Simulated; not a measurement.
silanone (H$_{2}$OSi), singlet, at a GFN2-xTB geometry.

Here is a job for the program.
Input:
```yaml
crystal:
  periodic: [false, false, false]
  atoms:
    - {symbol: Si, position_ang: [0.06685327, -0.42675674, 0.00274181]}
    - {symbol: O, position_ang: [-0.16591088, 1.05908930, -0.00680439]}
    - {symbol: H, position_ang: [-0.98465592, -1.43401683, -0.00031696]}
    - {symbol: H, position_ang: [1.37599714, -1.06410322, 0.01636676]}
basis:
  gaussian:
    orbitals: def2-SVP
magnetization: {spin_polarized: false}
correlation: {method: ccsd_t}
```

Problem. What does this run give for the coupled-cluster correlation energy (without the perturbative part), number of basis functions, total energy, T1 diagnostic, MP2 correlation energy?

Solution. 
- coupled-cluster correlation energy (without the perturbative part): -0.3018 Eh
- number of basis functions: 42
- total energy: -365.086250 Ha
- T1 diagnostic: 0.024
- MP2 correlation energy: -0.2876 Eh
